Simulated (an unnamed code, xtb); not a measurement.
PBE against PBE0 for Si(OMe)4, multiplicity 1. Each level is taken at its own relaxed geometries (xtb for GFN2-xTB; the unnamed code for the rest; where no basis is named, def2-SVP; DFT functionals carry a dispersion term only where D3 is named).

The structure compared is the lowest at PBE0 among those that both levels reach and that pass the checks made (modes over 15 cm⁻¹, clear bonding, no singlet with degenerate open orbitals and, where defined, T1 under 0.022 for singlets or 0.03 for open shells and <S²> within 0.1 of the pure value). Its geometry at PBE:

```xyz
21

C      1.5703    -1.4937    -1.6651
O      0.2987    -1.1913    -1.1171
Si     0.0000     0.0000     0.0002
O     -1.5209    -0.2929     0.5985
C     -2.0323    -1.5718     0.9323
O      1.2414    -0.0709     1.1006
C      1.5406     0.9317     2.0565
O     -0.0192     1.5552    -0.5811
C     -1.0786     2.1339    -1.3238
H      2.3649    -1.5031    -0.8871
H      1.8618    -0.7605    -2.4509
H      1.5239    -2.4983    -2.1345
H     -3.1372    -1.5022     1.0103
H     -1.6404    -1.9257     1.9126
H     -1.7793    -2.3329     0.1620
H      1.4862     1.9519     1.6174
H      0.8447     0.8893     2.9249
H      2.5705     0.7645     2.4348
H     -1.0657     1.7968    -2.3850
H     -2.0722     1.8831    -0.8919
H     -0.9572     3.2370    -1.3135
```
Charge 0, spin multiplicity 1.

```json
[
 {"quantity": "mean C–H bond (Å)", "GFN2-xTB": "1.091", "PBE": "1.112", "PBE0": "___"},
 {"quantity": "mean O–C bond (Å)", "GFN2-xTB": "1.405", "PBE": "1.417", "PBE0": "___"},
 {"quantity": "mean O–Si bond (Å)", "GFN2-xTB": "1.625", "PBE": "1.660", "PBE0": "___"},
 {"quantity": "highest mode (cm⁻¹)", "GFN2-xTB": "2983", "PBE": "3041", "PBE0": "___"},
 {"quantity": "harmonic zero-point energy (kcal/mol)", "GFN2-xTB": "103.98", "PBE": "104.04", "PBE0": "___"}
]
```

Estimate the withheld PBE0 values from the levels shown.


- mean C–H bond (Å), PBE0: 1.103
- mean O–C bond (Å), PBE0: 1.403
- mean O–Si bond (Å), PBE0: 1.643
- highest mode (cm⁻¹), PBE0: 3141
- harmonic zero-point energy (kcal/mol), PBE0: 107.89

PBE − PBE0: mean C–H bond (Å) +0.009; mean O–C bond (Å) +0.015; mean O–Si bond (Å) +0.018; highest mode (cm⁻¹) -100; harmonic zero-point energy (kcal/mol) -3.85.

The ab initio and DFT runs are restricted. PBE started from a stationary point reached with GFN2-xTB; PBE0 started from a stationary point reached with GFN2-xTB. Only some starts were tried; other isomers or loose complexes may lie lower. Modes are matched by rank, not by symmetry. 

PBE0 is itself an approximate functional, so these are differences between two approximations. Differences are taken before rounding.
Bonds are judged by distance (1.2 times the sum of covalent radii, 1.32 for bridging hydrogen, 1.5 where pieces are held stiffly; atoms across a flat four-ring of two O, N, S or halogen bridges, and doubly bridged s-block atoms, are not joined).
